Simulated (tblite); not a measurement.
Input of a run (GFN2-xTB geometry optimisation, gas phase (tblite 0.8.0)), started from a force field or distance geometry:
```
{"job": {"kind": "relax", "xc": "GFN2-xTB", "basis": "xTB"}, "charge": 0, "multiplicity": 1}
C     -2.476500    -2.410100    -0.177800
C     -1.254600    -2.006200    -0.512900
P     -0.263100    -0.970600     0.676900
C      1.163400    -0.536900    -0.422300
C      2.125400     0.434000     0.264500
C      3.313600     0.737600    -0.641200
C     -1.273700     0.606400     0.634700
C     -1.788700     1.019100     1.809100
C     -1.491500     1.345400    -0.643100
H     -3.065600    -3.030100    -0.849800
H     -2.957700    -2.130600     0.760100
H     -0.828900    -2.332800    -1.449500
H      1.695300    -1.473700    -0.625400
H      0.826700    -0.143200    -1.376400
H      1.614000     1.385800     0.496900
H      2.488400     0.023900     1.218100
H      3.998200     1.442500    -0.139000
H      3.878500    -0.179100    -0.866600
H      2.994800     1.192200    -1.576400
H     -2.391800     1.917200     1.871800
H     -1.645100     0.477600     2.737100
H     -2.205900     2.176900    -0.512000
H     -1.900400     0.700900    -1.406100
H     -0.566700     1.773500    -1.011700
```

Output (eV, eV/Å):
```
step      E/eV     max force
  0    -740.69950    1.122
  1    -740.73819    0.758
  2    -740.75248    0.388
  3    -740.76099    0.293
  4    -740.76996    0.211
  5    -740.77577    0.226
  6    -740.78156    0.187
  7    -740.78435    0.141
  8    -740.78651    0.116
  9    -740.78847    0.105
 10    -740.79045    0.098
 11    -740.79199    0.077
 12    -740.79344    0.086
 13    -740.79482    0.089
 14    -740.79597    0.083
 15    -740.79680    0.068
 16    -740.79748    0.057
 17    -740.79815    0.064
 18    -740.79878    0.069
 19    -740.79928    0.044
 20    -740.79964    0.040
 21    -740.79993    0.041
 22    -740.80022    0.052
 23    -740.80052    0.053
 24    -740.80080    0.038
 25    -740.80107    0.038
 26    -740.80134    0.041
 27    -740.80166    0.061
 28    -740.80204    0.061
 29    -740.80244    0.039
 30    -740.80280    0.037
 31    -740.80312    0.046
 32    -740.80347    0.068
 33    -740.80387    0.065
 34    -740.80425    0.044
 35    -740.80454    0.034
 36    -740.80478    0.043
 37    -740.80501    0.055
 38    -740.80525    0.046
 39    -740.80548    0.032
 40    -740.80570    0.037
 41    -740.80594    0.051
 42    -740.80628    0.070
 43    -740.80674    0.073
 44    -740.80730    0.058
 45    -740.80791    0.053
 46    -740.80856    0.068
 47    -740.80923    0.091
 48    -740.80988    0.093
 49    -740.81047    0.072
 50    -740.81098    0.055
 51    -740.81144    0.049
 52    -740.81192    0.059
 53    -740.81243    0.071
 54    -740.81293    0.060
 55    -740.81335    0.052
 56    -740.81368    0.048
 57    -740.81392    0.051
 58    -740.81426    0.069
 59    -740.81465    0.055
 60    -740.81540    0.047
 61    -740.81570    0.051
 62    -740.81642    0.057
 63    -740.81708    0.066
 64    -740.81789    0.062
 65    -740.81840    0.121
 66    -740.81897    0.071
 67    -740.81971    0.053
 68    -740.82078    0.041
 69    -740.82173    0.057
 70    -740.82243    0.056
 71    -740.82296    0.054
 72    -740.82362    0.043
 73    -740.82419    0.054
 74    -740.82473    0.055
 75    -740.82516    0.045
 76    -740.82553    0.036
 77    -740.82583    0.046
 78    -740.82613    0.051
 79    -740.82653    0.061
 80    -740.82714    0.057
 81    -740.82772    0.051
 82    -740.82826    0.052
 83    -740.82860    0.039
 84    -740.82883    0.045
 85    -740.82901    0.040
 86    -740.82921    0.037
 87    -740.82937    0.033
 88    -740.82949    0.024
 89    -740.82966    0.025
 90    -740.82987    0.024
 91    -740.83001    0.024
 92    -740.83013    0.021
 93    -740.83022    0.021
 94    -740.83029    0.020
 95    -740.83035    0.019
 96    -740.83041    0.018
 97    -740.83047    0.016
 98    -740.83053    0.021
 99    -740.83058    0.021
100    -740.83064    0.016
101    -740.83070    0.017
102    -740.83076    0.016
103    -740.83083    0.016
104    -740.83090    0.022
105    -740.83100    0.022
106    -740.83110    0.022
107    -740.83117    0.020
108    -740.83124    0.022
109    -740.83131    0.020
110    -740.83140    0.030
111    -740.83152    0.035
112    -740.83161    0.028
113    -740.83167    0.016
114    -740.83172    0.014
115    -740.83176    0.016
116    -740.83180    0.013
117    -740.83183    0.013
118    -740.83185    0.011
119    -740.83187    0.011
120    -740.83189    0.012
121    -740.83191    0.009
```

Question: Summarise the run.

Answer: The energy falls by 12.8 kJ/mol over 121 L-BFGS steps, the largest force on an atom goes from 1.12 to 0.009 eV/Å, and the atoms move by 0.293 Å rms after alignment. The bond that changes most is C2–P3 (alkene CH carbon to phosphine phosphorus), which shortens by 0.043 Å. Bonds longer at the end by more than 0.005 Å: 5 of 23; shorter: 13. Among the angles that change most is P3–C2–H12, from 120.8° to 114.5°. Among the dihedrals that turn most is H12–C2–P3–C4, from 12° to 44°. The energy never rose by more than 1e-5 eV on the way. The first step brought 29 % of the lowering.

Question: What are the final bond lengths?

Answer: C1=C2 1.324 Å, C2–P3 1.820 Å, P3–C4 1.866 Å, C4–C5 1.525 Å, C5–C6 1.524 Å, P3–C7 1.842 Å, C7=C8 1.326 Å, C7–C9 1.498 Å, C1–H10 1.079 Å, C1–H11 1.079 Å, C2–H12 1.084 Å, C4–H13 1.095 Å, C4–H14 1.093 Å, C5–H15 1.093 Å, C5–H16 1.093 Å, C6–H17 1.088 Å, C6–H18 1.088 Å, C6–H19 1.089 Å, C8–H20 1.080 Å, C8–H21 1.078 Å, C9–H22 1.089 Å, C9–H23 1.089 Å, C9–H24 1.090 Å. Numbering counts from 1 in the input's order; the species is `C=CP(CCC)C(=C)C`.

Its GFN2-xTB frequencies are all real (lowest 46 cm⁻¹). One conformer, not necessarily the lowest.

The numbers are calculated, not measured.

Wall time of the runs with 24 atoms in the input: GFN2-xTB geometry optimisation, 0.88 s; GFN2-xTB harmonic vibrations run, 0.97 s. They ran on one thread of Arm Neoverse V2. Each time covers all that its run computed. The hosts were shared with other jobs.
